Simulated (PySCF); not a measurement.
Spectrum to structure. Level of theory: TDDFT CAM-B3LYP/def2-SVPD, vertical, gas phase, core orbitals frozen in the response (PySCF 2.14.0, density-fitted response routines). Geometries: PBE0-D3(BJ)/def2-SVP, one conformer each.

```csv
state,ν̃ (cm⁻¹),f,"main configurations (H = HOMO, L = LUMO)"
S1,53470,0.0056,"H→L+1 (70%), H→L+3 (14%)"
S2,55070,0.0084,"H-1→L+1 (68%), H-1→L+3 (17%), H-1→L (8%)"
S3,58050,0.101,"H→L (72%), H→L+1 (14%)"
S4,59490,0.088,"H-1→L (67%), H-1→L+1 (16%)"
S5,61450,0.0080,"H→L+6 (34%), H-1→L+7 (12%), H→L+3 (9%)"
S6,64460,0.035,"H→L+3 (22%), H→L+5 (16%), H→L+4 (13%)"
S7,65440,0.086,"H→L+3 (34%), H→L+5 (21%), H→L+4 (15%)"
S8,66360,0.078,"H-1→L+3 (26%), H→L+2 (25%)"
S9,66770,0.027,"H→L+2 (29%), H-1→L+6 (15%), H-1→L+3 (12%)"
S10,67330,0.114,"H→L+6 (26%), H-1→L+5 (14%), H→L+4 (12%)"
```

Triplets computed (Tamm–Dancoff): 6.17, 6.33, 6.99, 7.15 eV.

Orbital energies (eV): HOMO-3 -10.96, HOMO-2 -10.45, HOMO-1 -8.83, HOMO -8.64, LUMO 0.85, LUMO+1 1.30, LUMO+2 1.50.

Question: Which structure fits?
A. `C(Cl)(Cl)C(=C)OC=C`
B. `CC(C)C[O+](C)[AlH3-]`
C. `O=S1(=O)C=CC=C1`

Answer: B. Its S1, at 6.63 eV, is the highest among the candidates; the nearest of the others has S1 at 5.89 eV. S1 is HOMO→LUMO+1 (70%), HOMO→LUMO+3 (14%). Löwdin shares by element: HOMO hydrogen 50% or more, aluminium 35%, oxygen 6%; LUMO carbon 24% or more, aluminium 21% (atoms not listed hold the other 55%). At the same level the other candidates give, for their lowest levels:
- `O=S1(=O)C=CC=C1`: 4.31 eV (f 0.025); 4.86 eV (f 0.000); 5.69 eV (f 0.063); 6.30 eV (f 0.005); 6.55 eV (f 0.027); T1 2.64 eV; HOMO -9.17, LUMO -1.56 eV
- `C=COC(=C)C(Cl)Cl`: 5.89 eV (f 0.176); 6.60 eV (f 0.211); 6.72 eV (f 0.017); 6.78 eV (f 0.040); 6.82 eV (f 0.024); HOMO -8.41, LUMO 0.20 eV

The values belong to the conformer `[CH3:1][CH:2]([CH3:3])[CH2:4][O+:5]([CH3:6])[AlH3-:7]`: C1–C2–C4–O5 57°, C2–C4–O5–C6 -111°.

Run times: 3 timed runs behind this (TDDFT CAM-B3LYP/def2-SVPD; inputs of 11 to 22 atoms) needed 55 s to 5.2 min of wall time each, on one thread of Arm Neoverse V1 (where recorded). Some hosts were shared, so the times are rough.
